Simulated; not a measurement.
Coulomb parameter of the 4d shell of the ruthenium ion Ru2+ in the model configuration [Kr] 4d4 5p2, as a second difference U = [E(n + 0.5) + E(n - 0.5) - 2 E(n)] / (0.5)^2 with all orbitals relaxed. "Bare": the charge of the atom changes with n. "Screened": the 5p shell takes up the change at fixed total charge, which measures U(4d,4d) + U(5p,5p) - 2 U(4d,5p). Calculated with a radial shooting solver on a logarithmic mesh with Libxc functionals: Dirac Kohn-Sham, PBE, spin-unpolarised, spherical densities, finite nucleus; open shells are shared between the two j in proportion to 2j + 1; Fermi nuclear charge, rms radius 4.4809 fm. Estimate both.

Answer. U(bare) = 13.125 eV, U(screened by 5p) = 2.923 eV.

Cost: 5 timed runs behind this took 0.12 to 0.14 s of wall time each (median 0.13 s), on one thread (processor not recorded).
